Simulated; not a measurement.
AgF, charge -1, doublet, geometry from GFN2-xTB (such geometries of metal compounds can be far from the true shape) (the multiplicity is a formal guess) (core potentials on Ag) (a gas-phase anion, which may not be bound at this level).

Here is a job for the program.
Input:
```yaml
crystal:
  periodic: [false, false, false]
  atoms:
    - {symbol: Ag, position_ang: [-0.00000000, -0.00000000, -0.38161718]}
    - {symbol: F, position_ang: [0.00000000, 0.00000000, 1.99288972]}
basis:
  gaussian:
    orbitals: def2-SVP
hamiltonian:
  xc: revpbe
total_charge: -1
magnetization: {spin_polarized: true, initial_magnetization: 1}
```

**Question.** What number of basis functions does the program with REVPBE/def2-SVP give?

**Answer.** 45

**Question.** What total energy does REVPBE/def2-SVP give?

**Answer.** -246.7571 Eh

**Question.** Predict the <S^2> from REVPBE/def2-SVP.

**Answer.** 0.753

A gas-phase anion may not be bound at this level; its values then depend on the basis.
